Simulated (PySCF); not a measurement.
Ge(Cl)(Me)(OH)2 (CH5ClGeO2), SMILES [CH3][Ge]([OH])([OH])[Cl].

Geometry: B3LYP-D3(BJ)/def2-SVP. This is a generated structure with no PubChem entry under its InChIKey; it may be hypothetical. The values are those of a single conformer.

Two levels are set side by side: TDDFT-PBE/def2-SVPD (PySCF) and TDDFT-B3LYP/def2-SVPD (PySCF). Vertical, same geometry. The lowest singlet is HOMO→LUMO 97 % with PBE and HOMO→LUMO 89 % with the other functional; states are paired by order. Differences are taken from unrounded values.

```csv
quantity,TDDFT-B3LYP
lowest singlet excitation (eV),6.84
lowest triplet excitation (TDA) (eV),6.45
first bright state (f over 0.05) (eV),7.04
its oscillator strength,0.08
```

### Question
What does TDDFT-PBE give, and how far is it from TDDFT-B3LYP? (Estimate from the structure and the level; the computed values follow.)

### Answer

```tsv
quantity	TDDFT-PBE	TDDFT-PBE minus TDDFT-B3LYP
lowest singlet excitation (eV)	6.16	-0.69
lowest triplet excitation (TDA) (eV)	5.86	-0.60
first bright state (f over 0.05) (eV)	6.48	-0.56
its oscillator strength	0.08	0.00
```

Functionals without exact exchange tend to place singlet excitations lower, as here. Differences between two approximate levels are no errors against the true value.

Rough cost on one machine, each run with all the roots and properties that it gave: TDDFT-B3LYP against TDDFT-PBE about 4 times.
